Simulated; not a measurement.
Results of a calculation; reference values are marked as such.
Th3+, 87 electrons, occupied as [Rn] 5f1.

Level of theory: scalar-relativistic Kohn-Sham, LDA (Slater exchange, Perdew-Wang correlation), spin-polarised, spherical densities, point nucleus; open shells are filled with parallel spins first (spin-orbit coupling, left out, can overturn this in heavy ions) (a radial shooting solver on a logarithmic mesh with Libxc functionals).

Energy parts (Ry):
| part | energy |
|---|---|
| total | -52865.8482 |
| kinetic | 61678.3881 |
| electron-nucleus | -133294.3947 |
| Hartree | 19629.7747 |
| exchange-correlation | -879.6163 |

Orbitals (lengths in bohr, moments of r in powers of bohr; r(max) is where P^2 peaks; r(90%) holds 90 % of the orbital's charge):
orbital,occ.,eigenvalue (Ry),r(90%),r(max),<r^4>,<r>
1s up,1,-8084.832,0.0260,0.008444,2.197e-07,0.01409
1s down,1,-8084.832,0.0260,0.008444,2.197e-07,0.01409
2s up,1,-1500.369,0.0924,0.04994,0.00003043,0.05921
2s down,1,-1500.369,0.0924,0.04994,0.00003043,0.05921
2p up,3,-1255.667,0.0897,0.04244,0.00002717,0.05488
2p down,3,-1255.667,0.0897,0.04244,0.00002717,0.05488
3s up,1,-376.9860,0.224,0.1412,0.001077,0.1528
3s down,1,-376.9810,0.224,0.1412,0.001077,0.1528
3p up,3,-308.7082,0.234,0.1435,0.001266,0.1566
3p down,3,-308.7031,0.234,0.1435,0.001266,0.1566
3d up,5,-247.5423,0.220,0.1171,0.0009749,0.1422
3d down,5,-247.5382,0.220,0.1171,0.0009748,0.1422
4s up,1,-95.69846,0.475,0.3149,0.02210,0.3318
4s down,1,-95.69459,0.475,0.3149,0.02210,0.3318
4p up,3,-73.38230,0.515,0.3357,0.03048,0.3567
4p down,3,-73.37877,0.515,0.3357,0.03048,0.3567
4d up,5,-50.28600,0.549,0.3392,0.03871,0.3709
4d down,5,-50.28218,0.549,0.3392,0.03870,0.3709
4f up,7,-25.53790,0.576,0.2959,0.04691,0.3703
4f down,7,-25.53246,0.576,0.2959,0.04688,0.3703
5s up,1,-22.14075,0.985,0.6591,0.4149,0.6972
5s down,1,-22.12208,0.984,0.6590,0.4142,0.6969
5p up,3,-15.32800,1.12,0.7327,0.6889,0.7858
5p down,3,-15.30317,1.12,0.7324,0.6872,0.7853
5d up,5,-8.02991,1.36,0.8358,1.488,0.9328
5d down,5,-7.99753,1.36,0.8353,1.484,0.9320
5f up,1,-1.70286,2.53,1.167,17.88,1.571
5f down,0,-1.66689,2.55,1.166,18.49,1.580
6s up,1,-4.83075,2.18,1.416,9.931,1.539
6s down,1,-4.79196,2.19,1.416,9.988,1.541
6p up,3,-3.18115,2.67,1.685,22.04,1.867
6p down,3,-3.14849,2.68,1.687,22.30,1.871

The highest occupied level is 5f up at -23.169 eV. For comparison, the ionisation energy in NIST's Atomic Spectra Database is 28.65 eV (measured). In exact Kohn-Sham theory the highest level is minus the ionisation energy, but local and semilocal functionals leave it too shallow, through self-interaction and a potential that decays too fast; potentials with the right tail come closer. Spin moment in Bohr magnetons: 1. Summed over all electrons, <r^2> = 52.30 bohr^2, which gives a Langevin (diamagnetic) susceptibility term of -41.4 x 10^-6 cm^3/mol.

The run behind this took 0.57 s of wall time on one thread (processor not recorded).
